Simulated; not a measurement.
Initial-state core-level shifts of neutral meitnerium when its valence configuration changes from [Rn] 5f14 6d7 7s2. All-electron calculation, Dirac Kohn-Sham, PBE, spin-unpolarised, spherical densities, point nucleus; open shells fill j = l - 1/2 first. Program: a radial shooting solver on a logarithmic mesh with Libxc functionals. Shifts are changes of the shell-averaged eigenvalues in eV (positive: less bound).

| valence | 2p | 3p | 4f | 5p |
|---|---|---|---|---|
| 5f14 6d8 7s1 | +1.225 | +1.227 | +1.221 | +1.220 |
| 5f13 6d9 7s1 | -6.527 | -7.285 | -7.138 | -6.245 |
| 5f14 6d5 7s2 7p2 | -5.427 | -5.437 | -5.427 | -5.408 |
| 5f14 6d6 7s2 7p1 | -2.676 | -2.683 | -2.680 | -2.673 |
| 5f14 6d7 7s1 7p1 | -1.268 | -1.275 | -1.281 | -1.279 |
| 5f13.5 6d7 7s2 7p0.5 | -5.307 | -5.684 | -5.609 | -5.171 |
| 5f14 6d9 | +2.284 | +2.291 | +2.281 | +2.282 |
| 5f13 6d8 7s1 7p1 | -9.204 | -9.971 | -9.822 | -8.923 |
| 5f13 6d7 7s2 7p1 | -10.751 | -11.516 | -11.355 | -10.446 |

Run times: 10 timed runs behind this took 0.18 to 0.2 s of wall time each (median 0.19 s), on one thread (processor not recorded).
